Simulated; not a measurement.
Consider the redistribution: `C[SiH](Cl)Cl` + `NC[SiH2]P` → `C[SiH](Cl)CN` + `P[SiH2]Cl`.

Program: an electronic-structure code. Geometries: PBE0-D4/def2-TZVP. ΔE: electronic, gas phase. CBS: MP2 limit from def2 TZ/QZ plus the TZ coupled-cluster correction, frozen cores. Functionals use def2-TZVPP. B3LYP here is the variant with VWN-RPA as its local correlation; programs differ in this. One conformer a species, not always the lowest.

**Question.** Is it downhill or uphill in electronic energy at CCSD(T)/CBS, and by how much? (Estimate.)

**Answer.** The calculation gave: Nearly level: ΔE = +1.0 kJ/mol.

**Question.** What do these levels give: PBE0-D4, B3LYP-D4, ωB97M-V, r2SCAN, HF/def2-TZVPP, MP2/def2-TZVPP, SCS-MP2/def2-TZVPP, CCSD/def2-TZVPP, SCS-MP2/def2-QZVPP, HF/CBS(def2), MP2/CBS(def2), CCSD/CBS(def2)? (An estimate is asked.)

**Answer.** The calculation gave: PBE0-D4 2.0, B3LYP-D4 1.1, ωB97M-V 0.8, r2SCAN 2.2, HF/def2-TZVPP -1.5, MP2/def2-TZVPP 2.2, SCS-MP2/def2-TZVPP 1.2, CCSD/def2-TZVPP 0.9, SCS-MP2/def2-QZVPP 1.0, HF/CBS(def2) -1.5, MP2/CBS(def2) 1.6, CCSD/CBS(def2) 0.3 kJ/mol.

Largest T1 diagnostic among the species: 0.012.

In def2-TZVPP, CCSD(T) changes the Hartree–Fock value by +3.1 kJ/mol (the triples alone add +0.7 kJ/mol) and MP2 changes it by +3.7 kJ/mol.

Wall-clock times of runs on species here (7 to 13 atoms): PBE0-D4/def2-TZVPP single point (4 runs), 2.4 to 3.6 s each on 2 to 4 threads; PBE0-D4/def2-TZVP vibrational analysis (2 runs), 77 s to 1.9 min each on 2 threads. They ran on Arm Neoverse V1 or Arm Neoverse V2 (where recorded). Some hosts were shared, and the program was a development build.
